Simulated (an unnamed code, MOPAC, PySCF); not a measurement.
Stepwise substitution at one centre (B OH-SiH3). All species are isolated molecules in the gas phase. One relaxed conformer stands for each flexible species; it need not be the lowest. The end member B(OH)3 is in a polar conformer (dipole 2.9 D), not its lowest, threefold-symmetric one, which makes the redistribution energies lower than they would be with the latter. Strings in code marks are SMILES.

Quantity: redistribution energy (mixed species minus the weighted end members), in eV. Semi-empirical values (MOPAC) are differences of heats of formation.

Level 1: PBE-D3(BJ)/def2-TZVP // B3LYP-D3(BJ)/def2-TZVP (PySCF)
Level 2: PBE/6-31G* // B3LYP-D3(BJ)/def2-TZVP (PySCF)
Level 3: HF/cc-pVTZ // B3LYP-D3(BJ)/def2-TZVP (unnamed code)
Level 4: PM6 // B3LYP-D3(BJ)/def2-TZVP (MOPAC)

| species | level 2 | level 3 | level 4 |
|---|---|---|---|
| 1 of 3 OH replaced by SiH3: `OB(O)[SiH3]` (H–O–B–Si torsion 1°, Si–B–O–H torsion -1°) | -0.162 | 0.031 | 0.162 |
| 2 of 3 OH replaced by SiH3: `OB([SiH3])[SiH3]` (H–O–B–Si torsion 0°) | -0.063 | 0.142 | 0.008 |

What does level 1 give for each?


- 1 of 3 OH replaced by SiH3: `OB(O)[SiH3]` (H–O–B–Si torsion 1°, Si–B–O–H torsion -1°): -0.114
- 2 of 3 OH replaced by SiH3: `OB([SiH3])[SiH3]` (H–O–B–Si torsion 0°): 0.016
